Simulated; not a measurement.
All-electron atom: As in [Ar] 3d10 4s2 4p2.75 5s0.25 (fractional occupations, a model configuration). Calculated with a radial shooting solver on a logarithmic mesh with Libxc functionals: Dirac Kohn-Sham, PBEsol, spin-unpolarised, spherical densities, point nucleus; open shells fill j = l - 1/2 first.

Spin-orbit splittings of the eigenvalues, e(l+1/2) - e(l-1/2), with zeta = 2 splitting/(2l+1) and mean radii in bohr:

shell  occ.  splitting (eV)  zeta (eV)  <r> j=l-1/2  <r> j=l+1/2
2p        6           36.52      24.34       0.1747       0.1784
3p        6           5.025      3.350       0.6103       0.6210
3d       10          0.7289     0.2916       0.6757       0.6805
4p     2.75          0.2871     0.1914        2.463        2.513

Cost: the run behind this took 0.14 s of wall time on one thread of Arm Neoverse V2. The host was shared with other jobs.
